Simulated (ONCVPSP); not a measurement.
## Pseudopotential generation for Sm: ONCV, PBE, non-relativistic.

| Property | Result |
| --- | --- |
| Element | Sm |
| Generator | ONCVPSP 4.0.1 |
| Type | optimised norm-conserving Vanderbilt (ONCV) |
| Functional | PBE |
| Relativity | non-relativistic |
| Frozen core | [Kr] 4d10 4f5 |
| Valence charge | 11 |
| Reference configuration | 5s2 5p6 5d1 6s2 |
| Partial waves | 5s+6s: rc 2.35 bohr, ncon 3, nbas 6, qcut 6.5 1/bohr, 2 projectors; 5p: rc 1.90 bohr, ncon 5, nbas 9, qcut 4.1 1/bohr, 2 projectors, debl 3.9 Ha; 5d: rc 2.25 bohr, ncon 4, nbas 7, qcut 4.9 1/bohr, 2 projectors, debl 4.8 Ha; f scattering state at 0.05 Ha: rc 2.15 bohr, ncon 5, nbas 8, qcut 5 1/bohr, 2 projectors, debl 2.7 Ha |
| Local potential | polynomial inside 1.80 bohr (lpopt 5, dvloc0 6 Ha) |
| Core correction | none |

All-electron outer shells of the reference configuration (PBE, non-relativistic, ld1.x):

```csv
shell,level (eV),outermost node (bohr),outermost maximum (bohr)
5s,-41.60,0.72,1.33
5p,-25.45,0.75,1.45
4f,-12.02,–,0.59
6s,-3.70,1.77,3.71
5d,-3.47,0.83,1.96
```

What the tests gave:

```json
{
 "Cutoffs needed": "55 Ha and 71 Ha (the cutoffs (Ha) at which the residual kinetic energy of the hardest occupied pseudo-wave falls to 1 and 0.1 mHa per electron)",
 "Ghost test": "ghosts flagged at negative energy: f at -23.5 eV; no localised positive-energy state flagged; a true bound ghost makes a file unfit for plane-wave use",
 "Largest excitation error": "-12 meV (all-electron minus pseudo) for 5s2 5p6 5d0 6s0, out of 4 test configurations"
}
```

Generation and tests took about 5.5 s on one core of a shared server CPU.
